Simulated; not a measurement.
The input:
Input:
```yaml
crystal:
  periodic: [false, false, false]
  atoms:
    - {symbol: O, position_ang: [-1.34226404, 0.45689309, 0.02344571]}
    - {symbol: Se, position_ang: [0.01210111, -0.24483605, -0.02051161]}
    - {symbol: O, position_ang: [1.29083433, 0.58366013, 0.06372865]}
basis:
  gaussian:
    orbitals: def2-SVPD
hamiltonian:
  xc: pbe
total_charge: 1
magnetization: {spin_polarized: true, initial_magnetization: 1}
```

Problem. What <S^2> does the program with PBE/def2-SVPD give?

Solution. 0.753

Problem. What is the computed number of basis functions (PBE/def2-SVPD)?

Solution. 87

Problem. What is the computed total energy (PBE/def2-SVPD)?

Solution. -2550.5939 Eh
